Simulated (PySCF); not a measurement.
Unknown compound

Molecular formula: C6H9NSi. Simulated spectra:

1H NMR (300 MHz, computed): δ 3.99 (t, 3H), 2.14 (m, 2H), 1.30 (m, 1H), 1.19 (m, 1H), 1.02 (q, 2H).

13C{1H} NMR (computed): δ 125.5 (C), 37.0 (C), 26.0 (CH2), 16.1 (CH2), 13.7 (CH).

How the numbers were obtained: structure optimised with GFN2-xTB, GIAO PBE0/pcSseg-1 shieldings, in PySCF 2.14 (averaged over atoms made equivalent by symmetry, fast rotation or ring inversion, one computed conformer, no solvent, relativity neglected).

References, each an isolated molecule treated in the same way: TMS for 1H (31.72 ppm), 13C (186.93 ppm).

Q: Which candidate is it?
A. C=C[SiH2]n1cccc1
B. C1=C[SiH2]N(C2=CC2)C1
C. N#C[C@]1(C[SiH3])[C@@H]2C[C@@H]21

A: C. 

The formula gives 4 degrees of unsaturation (2 rings in the answer). 5 carbon signals for 6 carbons: some carbons are equivalent by symmetry or fast rotation. Carbon types of the structure: 2 × C, 2 × CH, 2 × CH2, leaving 3 H on heteroatoms. δC 125.5: nitrile carbon; C≡N carbons fall here, among the sp2 signals but without a proton. δC 37.0, 26.0, 13.7: three-membered-ring carbon. δC 16.1: sp3 CH2 bonded to Si. δH 2.14, 1.30, 1.19: hydrogen on a three-membered-ring carbon. δH 1.02: hydrogen on an sp3 CH2 bonded to Si.

The others: C1=C[SiH2]N(C2=CC2)C1 would give 6 carbon signals, not 5; C=C[SiH2]n1cccc1 would give 4 carbon signals, not 5.

Shifts are as computed. Against solution values, carbons near 30 ppm lie about +3 ppm off and those near 130 ppm about +5 ppm. Of 1211 compounds with measured shifts, 218 miss one by over three times the rms of a fit or turn the order of signals round; such compounds aren't used in these exercises. No couplings were computed; multiplicities are counted from neighbouring protons, with m where these are inequivalent, close in shift, in a saturated or five-membered ring or joined by F or P, and br s for small geminal =CH2 splittings.

Timing: 3 timed runs behind this (PBE0/pcSseg-1 NMR shielding; inputs of 17 atoms) took 22 to 47 s of wall time each, on one thread of Arm Neoverse V1 or Intel Xeon 6975P-C (where recorded). Some hosts were shared with other jobs, which can slow a run.
